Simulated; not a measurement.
All-electron atom: the lawrencium ion Lr+ in [Rn] 5f14 7s2. Calculated with a radial shooting solver on a logarithmic mesh with Libxc functionals: Dirac Kohn-Sham, BLYP, spin-unpolarised, spherical densities, finite nucleus; Fermi nuclear charge, rms radius 5.95 fm (estimated from 0.836 A^(1/3) + 0.57 fm).

X-ray form factor f0, the Fourier transform of the density (f0(0) = 102):

| sin(theta)/lambda (1/angstrom) | f0 (electrons) |
|---|---|
| 0.05 | 100.754 |
| 0.1 | 97.503 |
| 0.15 | 93.180 |
| 0.2 | 88.448 |
| 0.25 | 83.621 |
| 0.3 | 78.869 |
| 0.4 | 70.071 |
| 0.5 | 62.610 |
| 0.6 | 56.483 |
| 0.8 | 47.235 |
| 1 | 40.574 |
| 1.25 | 34.310 |
| 1.5 | 29.297 |
| 2 | 21.530 |

The run behind this took 0.19 s of wall time on one thread (processor not recorded).
